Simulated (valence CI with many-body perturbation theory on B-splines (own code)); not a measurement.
**Which ion has this spectrum?**

A relativistic CI+MBPT calculation for an atom or ion with 73 electrons gives these levels (cm⁻¹):

```csv
J,Parity,E,g
5/2,even,0,1.26
5/2,even,190088,1.34
7/2,even,217258,1.18
3/2,even,220869,1.14
11/2,even,224205,1.10
9/2,even,234296,1.14
5/2,even,242141,1.13
1/2,even,250834,1.74
7/2,even,251856,1.06
3/2,even,292736,0.81
5/2,even,404829,1.34
7/2,even,425975,1.22
11/2,even,430556,1.10
9/2,even,433410,1.15
```

The energies are calculated, and their last digits are not significant.

Q: Which is it?
A. Sg33+
B. Db32+
C. Rf31+
D. Hs35+

A: A. Sg33+, ground level (5d3/2^4 5d5/2) J=5/2.

Timing: the run behind this took 12 min (wall time) on one thread of Intel Xeon at 2.3 GHz. The host was shared, so the time is rough.
